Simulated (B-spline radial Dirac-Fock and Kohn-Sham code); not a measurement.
Electron momentum distribution of Db⁶²⁺: Compton profiles

System: the Db⁶²⁺ ion, [Kr] 4d7 (predicted ground configuration).

These are calculated numbers from a radial B-spline solver; the model is the impulse approximation on Dirac-Fock densities. pz is in atomic units of momentum; subshell profiles are per electron, for a selection of subshells; open shells are spread over both j values by their weights.

| pz | J total | J 1s1/2 | J 2p1/2 | J 3p3/2 | J 4d5/2 |
| --- | --- | --- | --- | --- | --- |
| 0 | 1.399 | 0.00592 | 0.0101 | 0.0314 | 0.0426 |
| 0.8 | 1.394 | 0.00592 | 0.0101 | 0.0314 | 0.0426 |
| 1 | 1.391 | 0.00592 | 0.0101 | 0.0314 | 0.0426 |
| 1.2 | 1.388 | 0.00591 | 0.0101 | 0.0314 | 0.0426 |
| 1.4 | 1.384 | 0.00591 | 0.0101 | 0.0314 | 0.0426 |
| 1.6 | 1.379 | 0.00591 | 0.0101 | 0.0314 | 0.0425 |
| 1.8 | 1.374 | 0.00591 | 0.0101 | 0.0314 | 0.0425 |
| 2 | 1.368 | 0.00591 | 0.0101 | 0.0313 | 0.0425 |
| 2.5 | 1.350 | 0.00591 | 0.0101 | 0.0313 | 0.0425 |
| 3 | 1.328 | 0.00591 | 0.0101 | 0.0313 | 0.0425 |
| 4 | 1.271 | 0.00590 | 0.0101 | 0.0310 | 0.0421 |
| 5 | 1.198 | 0.00589 | 0.0101 | 0.0306 | 0.0411 |
| 7 | 1.018 | 0.00586 | 0.0101 | 0.0289 | 0.0363 |
| 10 | 0.7459 | 0.00581 | 0.0101 | 0.0239 | 0.0224 |
| 15 | 0.4621 | 0.00568 | 0.00984 | 0.0129 | 0.00532 |
| 20 | 0.3137 | 0.00550 | 0.00937 | 0.00511 | 0.00269 |
| 30 | 0.1499 | 0.00504 | 0.00772 | 0.00150 | 0.00188 |
| 40 | 0.07744 | 0.00449 | 0.00569 | 0.00139 | 0.000677 |
| 60 | 0.02675 | 0.00335 | 0.00258 | 0.000588 | 6.82e-05 |
| 100 | 0.006853 | 0.00165 | 0.000515 | 5.97e-05 | 1.60e-06 |

J(0) = 1.399. The 4p3/2 subshell gives the largest part, 16 %.

Mean momentum ⟨p⟩ by subshell (a.u.): 1s1/2 148, 2s1/2 52.4, 2p1/2 67.0, 2p3/2 48.4, 3s1/2 25.4, 3p1/2 30.1, 3p3/2 24.7, 3d3/2 29.5, 3d5/2 28.1, 4s1/2 15.0, 4p1/2 16.9, 4p3/2 14.9, 4d3/2 16.8, 4d5/2 16.3.
